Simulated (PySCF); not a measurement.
Dipole moment (D) of eight silicon and germanium compounds: PBE beside ωB97X, computed with PySCF for isolated molecules in the bases named; differences from unrounded values. The eight are the first of their class met in an unordered collection, after screening for sound electronic states; none was chosen by its value, except that the dipole had to exceed 0.05 D. Each molecule has one DFT geometry for both levels.

| molecule | basis | ωB97X |
|---|---|---|
| C3H7NOSi, SMILES N#C[C@H](C)[SiH2]O | def2-TZVP | 3.12 |
| C3H9ClOSi, SMILES CC[Si@](C)(O)Cl | def2-TZVP | 1.86 |
| CH₉FN₂Si₂, SMILES FC[SiH2]N[SiH2]N | def2-TZVP | 3.21 |
| CH7ClN2Si2, SMILES Cl[Si@@]1([SiH2]CN1)N | def2-TZVP | 2.33 |
| CH5ClF2Si2, SMILES FC[Si@](F)([SiH3])Cl | def2-TZVP | 1.28 |
| CH₅Ge₂N, SMILES [CH]1=[N][GeH2][GeH2]1 | def2-TZVP | 1.94 |
| C2H4FNOSi, SMILES N#C[C@@H](F)[SiH2]O | def2-TZVP | 3.25 |
| C₂H₁₀N₂Si₂, SMILES N([Si@H]1[SiH2]CN1)C | def2-TZVP | 1.29 |

Problem. Estimate the PBE values and say how PBE differs from ωB97X over the set. (The exact figures need the calculation; the answer reports its results.)

Solution. 
```tsv
molecule	PBE	difference
C3H7NOSi, SMILES N#C[C@H](C)[SiH2]O	3.01	-0.11
C3H9ClOSi, SMILES CC[Si@](C)(O)Cl	1.76	-0.10
CH₉FN₂Si₂, SMILES FC[SiH2]N[SiH2]N	3.13	-0.08
CH7ClN2Si2, SMILES Cl[Si@@]1([SiH2]CN1)N	2.31	-0.02
CH5ClF2Si2, SMILES FC[Si@](F)([SiH3])Cl	1.20	-0.08
CH₅Ge₂N, SMILES [CH]1=[N][GeH2][GeH2]1	1.54	-0.40
C2H4FNOSi, SMILES N#C[C@@H](F)[SiH2]O	3.30	0.05
C₂H₁₀N₂Si₂, SMILES N([Si@H]1[SiH2]CN1)C	1.51	0.22
```
PBE lies below ωB97X in 6 and above it in 2 of the eight; the mean signed difference is -0.07 and the largest -0.40 D.
